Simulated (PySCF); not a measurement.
The aim was a calculation of F$_{3}$Ti, doublet, geometry from GFN2-xTB (such geometries of metal compounds can be far from the true shape) with HF/def2-SV(P) in PySCF.

The PySCF input:
```python
from pyscf import gto, scf

mol = gto.M(
    atom='''
Ti    0.00000000   -0.00000000   -0.00000000
F    -1.44890707   -0.87306393    0.07165357
F     0.02042256    1.55241999   -0.67548625
F     1.42848452   -0.67935606    0.60383267
''',
    basis='def2-sv(p)',
    spin=3,
    verbose=4,
)

mf = scf.UHF(mol)
mf.kernel()
```

The log (banner, timings and long lists left out):

```
cycle= 8 E= -1146.22123710313  delta_E= 0.00772  |g|= 0.0412  |ddm|= 0.189
cycle= 9 E= -1146.22533100978  delta_E= -0.00409  |g|= 0.04  |ddm|= 0.133
cycle= 10 E= -1146.22952158034  delta_E= -0.00419  |g|= 0.0389  |ddm|= 0.101
cycle= 11 E= -1146.23203793825  delta_E= -0.00252  |g|= 0.0342  |ddm|= 0.117
cycle= 12 E= -1146.23733578381  delta_E= -0.0053  |g|= 0.0398  |ddm|= 0.236
cycle= 13 E= -1146.23703563226  delta_E= 0.0003  |g|= 0.024  |ddm|= 0.0635
cycle= 14 E= -1146.23739911974  delta_E= -0.000363  |g|= 0.02  |ddm|= 0.0325
cycle= 15 E= -1146.23820473333  delta_E= -0.000806  |g|= 0.0169  |ddm|= 0.0458
cycle= 16 E= -1146.2406774426  delta_E= -0.00247  |g|= 0.0187  |ddm|= 0.119
cycle= 17 E= -1146.24375530129  delta_E= -0.00308  |g|= 0.0211  |ddm|= 0.16
cycle= 18 E= -1146.24388597004  delta_E= -0.000131  |g|= 0.0237  |ddm|= 0.0145
cycle= 19 E= -1146.24292544978  delta_E= 0.000961  |g|= 0.0206  |ddm|= 0.0607
cycle= 20 E= -1146.24231436807  delta_E= 0.000611  |g|= 0.0154  |ddm|= 0.0371
cycle= 21 E= -1146.24329126717  delta_E= -0.000977  |g|= 0.0115  |ddm|= 0.0621
cycle= 22 E= -1146.24695014713  delta_E= -0.00366  |g|= 0.0223  |ddm|= 0.23
cycle= 23 E= -1146.24713929003  delta_E= -0.000189  |g|= 0.0156  |ddm|= 0.0321
cycle= 24 E= -1146.24848421075  delta_E= -0.00134  |g|= 0.0216  |ddm|= 0.112
cycle= 25 E= -1146.24888764306  delta_E= -0.000403  |g|= 0.0179  |ddm|= 0.052
cycle= 26 E= -1146.24876509302  delta_E= 0.000123  |g|= 0.0237  |ddm|= 0.0781
cycle= 27 E= -1146.24951336272  delta_E= -0.000748  |g|= 0.015  |ddm|= 0.0775
cycle= 28 E= -1146.25020525048  delta_E= -0.000692  |g|= 0.00662  |ddm|= 0.0741
cycle= 29 E= -1146.25077001557  delta_E= -0.000565  |g|= 0.00905  |ddm|= 0.0645
cycle= 30 E= -1146.25145025422  delta_E= -0.00068  |g|= 0.00751  |ddm|= 0.0856
cycle= 31 E= -1146.25182607722  delta_E= -0.000376  |g|= 0.00708  |ddm|= 0.0494
cycle= 32 E= -1146.25261525612  delta_E= -0.000789  |g|= 0.00555  |ddm|= 0.125
cycle= 33 E= -1146.2528329391  delta_E= -0.000218  |g|= 0.00451  |ddm|= 0.0398
cycle= 34 E= -1146.25354896052  delta_E= -0.000716  |g|= 0.00686  |ddm|= 0.187
cycle= 35 E= -1146.25361581024  delta_E= -6.68e-05  |g|= 0.0078  |ddm|= 0.0287
cycle= 36 E= -1146.25359354548  delta_E= 2.23e-05  |g|= 0.00248  |ddm|= 0.0417
cycle= 37 E= -1146.25373695799  delta_E= -0.000143  |g|= 0.00332  |ddm|= 0.0803
cycle= 38 E= -1146.25376029277  delta_E= -2.33e-05  |g|= 0.00261  |ddm|= 0.0167
cycle= 39 E= -1146.25376961184  delta_E= -9.32e-06  |g|= 0.0021  |ddm|= 0.00768
cycle= 40 E= -1146.25379623887  delta_E= -2.66e-05  |g|= 0.00283  |ddm|= 0.0251
cycle= 41 E= -1146.25380051106  delta_E= -4.27e-06  |g|= 0.00237  |ddm|= 0.01
cycle= 42 E= -1146.2537926866  delta_E= 7.82e-06  |g|= 0.00223  |ddm|= 0.017
cycle= 43 E= -1146.25379995028  delta_E= -7.26e-06  |g|= 0.00252  |ddm|= 0.00387
cycle= 44 E= -1146.25379787924  delta_E= 2.07e-06  |g|= 0.00216  |ddm|= 0.0255
cycle= 45 E= -1146.25380129148  delta_E= -3.41e-06  |g|= 0.0019  |ddm|= 0.00925
cycle= 46 E= -1146.25380038149  delta_E= 9.1e-07  |g|= 0.00173  |ddm|= 0.00657
cycle= 47 E= -1146.25379582607  delta_E= 4.56e-06  |g|= 0.00171  |ddm|= 0.0128
cycle= 48 E= -1146.25379137369  delta_E= 4.45e-06  |g|= 0.00168  |ddm|= 0.00578
cycle= 49 E= -1146.2537957827  delta_E= -4.41e-06  |g|= 0.00188  |ddm|= 0.00327
cycle= 50 E= -1146.25380214734  delta_E= -6.36e-06  |g|= 0.00219  |ddm|= 0.0044
SCF not converged.
SCF energy = -1146.25380214734 after 50 cycles  <S^2> = 3.8127035  2S+1 = 4.0312298
```

Task: Why isn't this the intended calculation, and what should change?

Result: The spin was typed as 3, another state of the same parity. The run doesn't converge: `SCF not converged.`. Mend: spin=1.
```diff
     basis='def2-sv(p)',
-    spin=3,
+    spin=1,
 )
```
The mended run converges to -1146.56309 Eh.
